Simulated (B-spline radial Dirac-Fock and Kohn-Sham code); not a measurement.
# X-ray form factors of nobelium in several charge states

The computed values come from a radial finite-basis atomic code: configuration-average Dirac-Fock orbitals.

Configurations: No⁸⁹⁺ [Ne] 3s2 3p1; No⁹⁴⁺ [He] 2s2 2p4; No⁹⁵⁺ [He] 2s2 2p3; No⁹⁶⁺ [He] 2s2 2p2; No⁹⁷⁺ [He] 2s2 2p1. The first column is f₀ of No⁸⁹⁺, the others are differences from it.

```
s (Å⁻¹)   No⁸⁹⁺  Δ No⁹⁴⁺  Δ No⁹⁵⁺  Δ No⁹⁶⁺  Δ No⁹⁷⁺
      0  13.000   -5.000   -6.000   -7.000   -8.000
    0.1  12.995   -4.996   -5.996   -6.996   -7.995
    0.2  12.979   -4.984   -5.983   -6.983   -7.982
    0.3  12.954   -4.964   -5.963   -6.961   -7.959
    0.4  12.918   -4.937   -5.934   -6.931   -7.928
    0.5  12.873   -4.902   -5.897   -6.892   -7.888
    0.7  12.753   -4.809   -5.800   -6.791   -7.782
    0.9  12.597   -4.690   -5.674   -6.659   -7.645
    1.1  12.408   -4.545   -5.523   -6.500   -7.478
    1.4  12.069   -4.290   -5.253   -6.218   -7.182
```
